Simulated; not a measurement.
Computed with an electronic-structure code on PBE0-D4/def2-TZVP structures; ΔE is electronic, products minus reactants. CCSD(T)/CBS is the MP2 limit (def2-TZVPP, def2-QZVPP) plus CCSD(T) − MP2 in def2-TZVPP, frozen cores. Functionals use def2-TZVPP. B3LYP here is the variant with VWN-RPA as its local correlation; programs differ in this. For As outer-core shells are correlated without core-valence functions, which leaves a few kJ/mol of doubt a bond. Scalar relativity is left out up to krypton. Each species was taken in one conformer, which may not be the lowest.

Reaction (ligand exchange at a B–C bond): `BC1O[AsH][SiH2]1` + `OCO[SiH3]` → `BOCO[SiH3]` + `C1O[AsH][SiH2]1`

| level | ΔE (kJ/mol) | difference from CCSD(T)/CBS |
| --- | --- | --- |
| PBE-D4 | -108.0 | 16.1 |
| r2SCAN-D4 | -115.7 | 8.4 |
| PBE0-D4 | -112.3 | 11.8 |
| B3LYP-D4 | -126.5 | -2.4 |
| ωB97M-V | -122.2 | 1.9 |
| B2PLYP | -129.9 | -5.8 |
| PBE | -109.9 | 14.2 |
| r2SCAN | -116.1 | 8.0 |
| HF/def2-TZVPP | -149.4 | -25.3 |
| SCS-MP2/def2-TZVPP | -131.5 | -7.4 |
| CCSD/def2-TZVPP | -129.3 | -5.2 |
| HF/def2-QZVPP | -150.2 | -26.1 |
| SCS-MP2/def2-QZVPP | -131.1 | -7.0 |
| HF/CBS(def2) | -150.4 | -26.3 |
| MP2/CBS(def2) | -123.1 | 1.0 |
| CCSD/CBS(def2) | -127.8 | -3.7 |
| CCSD(T)/CBS | -124.1 | 0 |

Largest T1 diagnostic among the species: 0.014.

The D4 term adds +3.3 kJ/mol with B3LYP and +1.7 kJ/mol with PBE0; it sums over pairs of atoms, weighted by their polarisabilities, and B3LYP, whose exchange is more repulsive, gets the larger term. In def2-TZVPP, CCSD(T) changes the Hartree–Fock value by +23.9 kJ/mol (the triples alone add +3.7 kJ/mol) and MP2 changes it by +24.9 kJ/mol. From PBE to PBE0 (25 % exact exchange), in def2-TZVPP and without D4, ΔE moves by −4.0 kJ/mol.

CCSD(T)/CBS has its own doubt, a few kJ/mol and more with outer-core shells, so smaller differences from it don't rank the levels.

Wall times of runs on species here (9 to 12 atoms): PBE-D4/def2-TZVPP single point (4 runs), 1.9 to 3.2 s each; r2SCAN-D4/def2-TZVPP single point (4 runs), 3.2 to 6 s each; wB97M-V/def2-TZVPP single point (4 runs), 9 to 14 s each; B97M-V/def2-TZVPP single point (2 runs), 12 s each; PBE0-D4/def2-TZVP relaxation (4 runs), 27 to 36 s each; PBE0-D4/def2-TZVP vibrational analysis (2 runs), 2.4 to 3.2 min each. They ran on 2 to 4 threads of various Arm Neoverse and Intel Xeon processors (where recorded). Some hosts were shared, and the program was a development build.
